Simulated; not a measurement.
def2 core potentials replace the inner electrons of Sn.

Species: C$_{8}$H$_{20}$F$_{3}$N$_{3}$Sn, SMILES `C[N](C)[Sn]([CH2]C(F)(F)F)([N](C)C)[N](C)C` with one electron added (charge -1, multiplicity 2).

Task: Give a relaxed geometry from PBE0-D3(BJ)/def2-SVP.

Result: One answer among several that fit: the end point of this relaxation, one of several conformers (outside a Z-matrix the atoms follow the SMILES, hydrogens last).
Bonds (Å): C1–N2 1.428, C1–H16 1.103, C1–H17 1.114, C1–H18 1.118, N2–C3 1.430, N2–Sn4 2.108, C3–H19 1.103, C3–H20 1.117, C3–H21 1.115, Sn4–C5 2.407, Sn4–N10 2.184, Sn4–N13 2.124, C5–C6 1.470, C5–H22 1.097, C5–H23 1.097, C6–F7 1.350, C6–F8 1.369, C6–F9 1.349, N10–C11 1.421, N10–C12 1.424, C11–H24 1.106, C11–H25 1.118, C11–H26 1.121, C12–H27 1.118, C12–H28 1.120, C12–H29 1.102, N13–C14 1.429, N13–C15 1.426, C14–H30 1.115, C14–H31 1.118, C14–H32 1.101, C15–H33 1.120, C15–H34 1.104, C15–H35 1.115. Bond angles (°): N2–C1–H16 109.9, N2–C1–H17 111.5, N2–C1–H18 114.2, H16–C1–H17 107.3, H16–C1–H18 107.7, H17–C1–H18 105.9, C1–N2–C3 113.1, C1–N2–Sn4 118.5, C3–N2–Sn4 118.1, N2–C3–H19 109.9, N2–C3–H20 114.0, N2–C3–H21 111.7, H19–C3–H20 107.6, H19–C3–H21 107.2, H20–C3–H21 106.1, N2–Sn4–C5 95.2, N2–Sn4–N10 89.0, N2–Sn4–N13 93.6, C5–Sn4–N10 165.2, C5–Sn4–N13 89.3, N10–Sn4–N13 104.6, Sn4–C5–C6 113.8, Sn4–C5–H22 104.2, Sn4–C5–H23 107.5, C6–C5–H22 110.7, C6–C5–H23 109.9, H22–C5–H23 110.6, C5–C6–F7 112.9, C5–C6–F8 114.4, C5–C6–F9 112.9, F7–C6–F8 104.6, F7–C6–F9 106.5, F8–C6–F9 104.6, Sn4–N10–C11 118.9, Sn4–N10–C12 123.0, C11–N10–C12 113.6, N10–C11–H24 110.5, N10–C11–H25 112.8, N10–C11–H26 114.3, H24–C11–H25 106.9, H24–C11–H26 106.7, H25–C11–H26 105.3, N10–C12–H27 112.3, N10–C12–H28 114.0, N10–C12–H29 109.9, H27–C12–H28 105.6, H27–C12–H29 107.3, H28–C12–H29 107.5, Sn4–N13–C14 117.9, Sn4–N13–C15 118.9, C14–N13–C15 112.7, N13–C14–H30 111.5, N13–C14–H31 114.4, N13–C14–H32 110.0, H30–C14–H31 105.9, H30–C14–H32 107.4, H31–C14–H32 107.4, N13–C15–H33 114.6, N13–C15–H34 111.0, N13–C15–H35 111.9 (the first ones only).
